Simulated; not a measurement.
The same path of GaH$_{6}$NOSi (10 atoms, charge 0, multiplicity 1) was run 3 times with different band settings. Lost on the way: Si4–H10. Made: O3–H10.

These are results of RKS r2SCAN-D4/def2-SVP, not measurements.

Relaxed end points:

```xyz
10
Properties=species:S:1:pos:R:3
N -1.226 1.567 -1.578
Ga 0.199 0.631 -1.010
O -0.164 -0.277 0.489
Si 0.567 -1.300 1.558
H -1.247 2.147 -2.408
H -2.116 1.557 -1.092
H 1.592 0.566 -1.673
H -0.233 -2.554 1.702
H 1.948 -1.678 1.109
H 0.680 -0.659 2.904
```

```xyz
10
Properties=species:S:1:pos:R:3
N -1.041 1.020 -1.084
Ga 0.561 0.420 -0.457
O 0.351 0.146 1.485
Si 0.349 -1.714 1.227
H -1.104 1.255 -2.071
H -1.874 0.503 -0.813
H 1.974 0.967 -0.772
H -1.109 -1.667 0.764
H 0.812 -1.373 -0.326
H 1.080 0.443 2.047
```

Common settings: climbing image yes; spring 5.0 eV/Å²; optimiser quadratic models (default); start path through a guess of the saddle point; end points relaxed.

| run | movable images | force threshold | iteration limit |
| --- | --- | --- | --- |
| 1 | 9 | 0.05 eV/Å | 35 |
| 2 | 9 | 0.2 eV/Å | 32 |
| 3 | 1 | 0.05 eV/Å | 60 |

(1) What does each run give, and how far can it be trusted?

## Answers

(1) Run 1: converged after 21 iterations, highest image 3.248 eV above the first end. Neighbouring images differ by up to 2.0 eV, so the band resolves the path poorly. A vibrational analysis at the climbing image gives one clearly imaginary mode, 1434i cm⁻¹, and a faint second one (33i cm⁻¹) that may be numerical noise or a soft torsion: probably a first-order saddle point.
Run 2: converged after 16 iterations, highest image 3.254 eV above the first end. The threshold of 0.2 eV/Å is loose, so the images may lie well off the minimum-energy path. Neighbouring images differ by up to 2.0 eV, so the band resolves the path poorly. The order of the stationary point at the top wasn't checked.
Run 3: converged after 33 iterations, highest image 3.208 eV above the first end. Neighbouring images differ by up to 3.2 eV, so the band resolves the path poorly. The order of the stationary point at the top wasn't checked. So few images can step over the top or miss a turn of the path.
The orbitals stay closed-shell, which can raise the energy where a bond breaks towards radicals; this wasn't checked here.

Wall times: r2SCAN-D4/def2-SVP relaxation (2 runs, 10 atoms), 89 to 97 s each; r2SCAN-D4/def2-SVP vibrational analysis, 2.2 min; r2SCAN-D4/def2-SVP path search (3 runs, 10 atoms), 2.4 to 13 min each. They ran on 2 threads of Arm Neoverse V1. Launch command: `dft run input.yaml --threads 2 --pin off --max-ram 3072MiB --backend cpu --events-out ev --progress --plain --runs-dir out`. This isn't a like-for-like benchmark. The hosts were shared, and the program was a development build.
